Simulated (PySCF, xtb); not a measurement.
Ga(OH)3(NH3) (GaH6NO3), SMILES N.[OH][Ga]([OH])[OH] (of its parts, which are bonded in the computed structure), neutral, multiplicity 1. One conformer was computed; it need not be the lowest.

Harmonic wavenumbers (cm⁻¹) from xtb 6.7.1 with GFN2-xTB at its own minimum, in rising order: 98, 99, 106, 163, 163, 190, 229, 263, 267, 338, 432, 433, 489, 546, 547, 604, 634, 636, 1176, 1478, 1478, 3383, 3407, 3408, 3673, 3676, 3676.

Task: What does PBE-D3(BJ)/def2-SVP (PySCF) give at its own minimum? (The exact figures need the calculation; the answer reports its results.)

Result: 59, 59, 145, 145, 162, 195, 207, 207, 255, 379, 580, 580, 601, 663, 664, 795, 810, 810, 1090, 1563, 1563, 3385, 3526, 3526, 3744, 3744, 3745. Paired by order, the mean absolute difference is 80 cm⁻¹ and the zero-point energies are 45.2 and 47.5 kcal/mol.
